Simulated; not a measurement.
C₁₄H₂₀, a nanocrystal cut from cubic diamond, relaxed as a singlet with RKS PBE-D4/def2-SVP, starting from the GFN2-xTB geometry. Force threshold 0.03 eV/Å.

Start:

```tsv
atom	x (Å)	y (Å)	z (Å)
C1	1.883	1.293	-0.256
C2	-2.237	-0.042	-0.547
C3	-0.453	1.226	0.649
C4	0.086	0.022	-1.460
C5	1.940	-1.197	-0.290
C6	-0.398	-1.263	0.615
C7	1.396	0.005	1.824
C8	-1.398	-0.008	-1.823
C9	0.400	1.263	-0.621
C10	2.236	0.044	0.550
C11	-1.938	1.198	0.291
C12	-1.883	-1.292	0.257
C13	-0.086	-0.022	1.455
C14	0.456	-1.225	-0.654
H15	2.102	2.189	0.330
H16	2.488	1.331	-1.165
H17	-3.301	-0.062	-0.808
H18	-0.242	2.119	1.251
H19	0.682	0.048	-2.380
H20	2.544	-1.183	-1.200
H21	2.200	-2.098	0.273
H22	-0.147	-2.162	1.191
H23	1.608	0.883	2.440
H24	1.647	-0.884	2.407
H25	-1.654	0.877	-2.412
H26	-1.611	-0.890	-2.432
H27	0.151	2.162	-1.198
H28	3.300	0.065	0.812
H29	-2.205	2.100	-0.266
H30	-2.536	1.180	1.206
H31	-2.481	-1.325	1.172
H32	-2.110	-2.188	-0.326
H33	-0.688	-0.048	2.372
H34	0.249	-2.118	-1.258
```

```
step  energy (eV)  largest force component (eV/Å)  SCF passes
   1  -14816.5655                           0.429          20
   2  -14816.7145                           0.145          20
   3  -14816.7317                           0.011          20
```

Force components are those of the run's own axes.

End:

```xyz
34

C     1.901    1.302   -0.256
C    -2.263   -0.043   -0.554
C    -0.465    1.237    0.657
C     0.080    0.022   -1.474
C     1.958   -1.207   -0.291
C    -0.408   -1.275    0.622
C     1.413    0.006    1.837
C    -1.413   -0.007   -1.837
C     0.408    1.275   -0.623
C     2.263    0.044    0.554
C    -1.958    1.207    0.291
C    -1.901   -1.302    0.256
C    -0.080   -0.022    1.474
C     0.465   -1.237   -0.657
H     2.130    2.216    0.333
H     2.517    1.353   -1.180
H    -3.342   -0.064   -0.818
H    -0.248    2.142    1.268
H     0.691    0.049   -2.404
H     2.575   -1.205   -1.216
H     2.228   -2.126    0.273
H    -0.150   -2.186    1.208
H     1.633    0.895    2.468
H     1.673   -0.889    2.443
H    -1.673    0.889   -2.443
H    -1.633   -0.896   -2.468
H     0.150    2.186   -1.208
H     3.342    0.064    0.818
H    -2.228    2.126   -0.273
H    -2.574    1.205    1.216
H    -2.517   -1.352    1.181
H    -2.130   -2.216   -0.333
H    -0.691   -0.049    2.404
H     0.248   -2.142   -1.268
```

By distances, no bond broke or formed. The bond that changes most is C3–C9, from 1.53 to 1.55 Å (atoms count from 1).

No frequencies were taken in this run, so the end may be a saddle point.

Run time 20 s (2 threads of AMD EPYC 7R13 on a shared host and a share (18 GiB) of an NVIDIA H100 80GB HBM3), peak host memory 0.96 GiB.
